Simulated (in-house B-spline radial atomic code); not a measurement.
## Db: [Rn] 5f14 6d3 7s2

Computed with a radial B-spline atomic code at the basis-set limit: Dirac-Kohn-Sham HSE06, spherical fractional occupations, Fermi nucleus of rms radius 5.95995 fm.

Effective charges: Z_r = [3n² - l(l+1)]/(2<r>) from the radius, Z_e = n√(-2ε) from the energy, and Slater's rules. Values are occupation-weighted means over j. An effective charge above Z reflects the relativistic contraction of the inner shells.

| shell | electrons | ε (eV) | <r> (bohr) | Z_r | Z_e | Slater |
| --- | --- | --- | --- | --- | --- | --- |
| 1s | 2 | -161320 | 0.01106 | 135.60 | 108.89 | 104.70 |
| 2s | 2 | -31837 | 0.04547 | 131.96 | 96.75 | 100.85 |
| 2p | 6 | -25846 | 0.04405 | 113.51 | 87.17 | 100.85 |
| 3s | 2 | -8389.8 | 0.1195 | 113.01 | 74.50 | 93.75 |
| 3p | 6 | -6739 | 0.1256 | 99.53 | 66.77 | 93.75 |
| 3d | 10 | -5243 | 0.1173 | 89.50 | 58.89 | 83.85 |
| 4s | 2 | -2313.3 | 0.2569 | 93.40 | 52.16 | 77.25 |
| 4p | 6 | -1766.1 | 0.28 | 82.15 | 45.57 | 77.25 |
| 4d | 10 | -1214.8 | 0.2927 | 71.76 | 37.80 | 65.85 |
| 4f | 14 | -729.26 | 0.281 | 64.07 | 29.28 | 54.45 |
| 5s | 2 | -558.94 | 0.5173 | 72.49 | 32.05 | 47.35 |
| 5p | 6 | -377.67 | 0.5849 | 62.41 | 26.34 | 47.35 |
| 5d | 10 | -187.3 | 0.6771 | 50.95 | 18.55 | 33.85 |
| 6s | 2 | -87.115 | 1.117 | 48.36 | 15.18 | 15.35 |
| 6p | 6 | -42.011 | 1.402 | 37.81 | 10.54 | 15.35 |
| 5f | 14 | -26.059 | 0.9004 | 34.98 | 6.92 | 22.45 |
| 7s | 2 | -6.9023 | 3.132 | 23.47 | 4.99 | 3.30 |
| 6d | 3 | -2.8235 | 2.628 | 19.40 | 2.73 | 4.30 |

The least bound orbital is 6d5/2 at -2.422 eV, while the most diffuse is 7s1/2 (<r> = 3.132 bohr against 2.739 bohr): energy order and size order differ.

Spin-orbit splittings of the orbital energies (j = l + 1/2 above j = l - 1/2 when positive): 2p 7573 eV, 3p 1807 eV, 3d 332.1 eV, 4p 502.5 eV, 4d 86.44 eV, 4f 24.61 eV, 5p 135.2 eV, 5d 19.86 eV, 6p 23.24 eV, 5f 3.394 eV, 6d 1.005 eV.

For the 1s electron the small component carries 17.5 % of the norm, the zero-frequency Breit interaction raises the level by 823.2 eV, self-energy by 616.9 eV, and vacuum polarisation lowers it by 191.2 eV.

Caution: exact exchange at fractional occupations of open shells leaves self-interaction of up to several eV.

The calculation behind this needed 6.8 s of wall time on one thread (processor not recorded).
